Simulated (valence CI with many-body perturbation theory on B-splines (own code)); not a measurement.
## Valence orbitals of Rn XXIV

Method: configuration interaction combined with many-body perturbation theory (CI+MBPT): three valence electrons over a frozen Dirac-Fock core [Kr] 4d10 4f14, radial functions for each j: 11 s, 11 p, 9 d, 7 f, 5 g, 2 h, 1 i, with the one-electron correlation potential Σ1 (screened to all orders), the two-electron term Σ2, the three-electron term Σ3, Breit, model QED; selected single and double excitations, second order for the rest (own B-spline code, finite nucleus).

No measured spectrum was set against this ion. As an estimate, levels hold to about 250 cm⁻¹ or 0.2 % of their energy and the worst to 1 %, as in measured heavy ions of charge 2 to 7. The list stops below the first excitations out of the core.

These are the spectroscopic orbitals of the CI (the correlating ones are not listed), shaped by the core and the other valence electrons. h is the expectation value of the core's Dirac-Fock operator, without the valence repulsion; Σ1 is computed up to l = 3 at one energy for each symmetry, that of its lowest orbital but kept below the first core excitation, so for empty shells it is not the orbital's own correlation shift; Breit and QED include the response of the core.

| Orbital | h (hartree) | Σ1 (cm⁻¹) | Breit (cm⁻¹) | QED (cm⁻¹) | ⟨r⟩ (bohr) |
| --- | --- | --- | --- | --- | --- |
| 5s1/2 | -28.505 | -24327 | 5257 | 4458 | 0.7132 |
| 6s1/2 | -16.862 | -7765 | 2259 | 1908 | 1.205 |
| 7s1/2 | -11.204 | -3613 | 1167 | 1000 | 1.821 |
| 8s1/2 | -7.9965 | -2026 | 693 | 595 | 2.559 |
| 5p1/2 | -26.443 | -23477 | 7991 | 362 | 0.7355 |
| 6p1/2 | -15.869 | -7546 | 3435 | 153 | 1.251 |
| 7p1/2 | -10.654 | -3620 | 1825 | 82.5 | 1.884 |
| 8p1/2 | -7.6588 | -2061 | 1100 | 49.8 | 2.641 |
| 5p3/2 | -24.767 | -18662 | 4112 | 630 | 0.7884 |
| 6p3/2 | -15.105 | -6401 | 1833 | 279 | 1.317 |
| 7p3/2 | -10.233 | -3154 | 1120 | 153 | 1.964 |
| 8p3/2 | -7.4022 | -1823 | 683 | 93.1 | 2.735 |
| 5d3/2 | -21.52 | -14923 | 2742 | -182 | 0.8406 |
| 6d3/2 | -13.506 | -5625 | 1296 | -85.4 | 1.407 |
| 7d3/2 | -9.3246 | -2919 | 734 | -48.2 | 2.090 |
| 5d5/2 | -21.208 | -14071 | 1705 | -26.6 | 0.8550 |
| 6d5/2 | -13.355 | -5382 | 804 | -12.8 | 1.424 |
| 7d5/2 | -9.2385 | -2806 | 466 | -7.2 | 2.111 |
| 5f5/2 | -17.306 | -9935 | 534 | -130 | 0.9462 |
| 6f5/2 | -11.419 | -4525 | 298 | -68.5 | 1.564 |
| 5f7/2 | -17.233 | -9710 | 99 | -79.7 | 0.9513 |
| 6f7/2 | -11.381 | -4430 | 55.1 | -42.3 | 1.570 |
| 5g7/2 | -13.927 |  | 48.8 | -7.2 | 1.048 |
| 5g9/2 | -13.926 |  | -50.7 | -0.2 | 1.048 |

Among the shells of the start configuration 5s2 5p1, Σ1 is largest in size for 5s1/2, where it is 0.39 % of h.

Lowest root of each symmetry, sizes in configuration state functions:

```csv
J,Parity,Roots,Reference,Variational,Second order,Change by selected CI (cm⁻¹),Change by second order (cm⁻¹)
1/2,even,2,48,3264,8513,-2192,-1
3/2,even,3,75,5858,23558,-959,-2
5/2,even,2,80,5937,23112,-1639,-3
1/2,odd,1,52,1869,8111,-2072,-2
3/2,odd,1,85,2803,14664,-1928,-4
```

Time and hardware: the run behind this needed 88 s on one thread of Arm Neoverse V1. The host was shared with other jobs, which can slow a run.
